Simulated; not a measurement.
Results of a calculation; reference values are marked as such.
Question: The polonium ion Po+, [Hg] 6p3. Level of theory: non-relativistic Kohn-Sham, exchange-only PBE, spin-polarised, spherical densities, point nucleus (a radial shooting solver on a logarithmic mesh with Libxc functionals). Every spin shell is full or empty, so the densities are truly spherical. Functionals are evaluated on that one density, not self-consistently. Rank these orbital-free kinetic functionals by their error against the exact value of the orbitals, and give that value: Thomas-Fermi, TF + vW/9, TF + vW/5, APBEK, revAPBEK, Thakkar, Pearson, LKT, PG1, DePristo-Kress.

Answer: Exact: 20674.8 hartree. From best to worst, with 100 (|E| - |E exact|)/|E exact| (equal figures are ties): APBEK +0.06, DePristo-Kress -0.19, revAPBEK +0.19, TF + vW/9 -0.66, Thakkar -0.78, Pearson -0.81, TF + vW/5 +2.43, Thomas-Fermi -4.53, PG1 +12.18, LKT +15.63.

The run behind this needed 0.44 s (wall time) on one thread (processor not recorded).
